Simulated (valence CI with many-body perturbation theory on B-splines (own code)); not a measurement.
## Which ion has this spectrum?

A relativistic CI+MBPT calculation for an atom or ion with 13 electrons gives these levels (× 10³ cm⁻¹):

```tsv
J	Parity	E	g
1/2	odd	0.00	0.60
1/2	even	2606.4	1.96
3/2	odd	33297	1.29
3/2	even	35388	1.56
5/2	even	35659	1.29
3/2	even	35923	0.97
1/2	even	36104	1.30
3/2	even	36777	0.80
3/2	odd	38387	0.70
3/2	odd	38615	1.04
5/2	odd	38722	0.97
1/2	odd	39201	0.41
3/2	odd	39377	1.21
3/2	even	41606	0.76
```

The energies are calculated, and their last digits are not significant.

(1) Which is it?
A. Mc102+
B. Ts104+
C. Lv103+
D. Og105+

Answers

(1) D. Og105+, ground level (3s^2 3p1/2) J=1/2.

The calculation behind this took 1.8 min (wall time) on one thread of Arm Neoverse V1. The host was shared with other jobs.
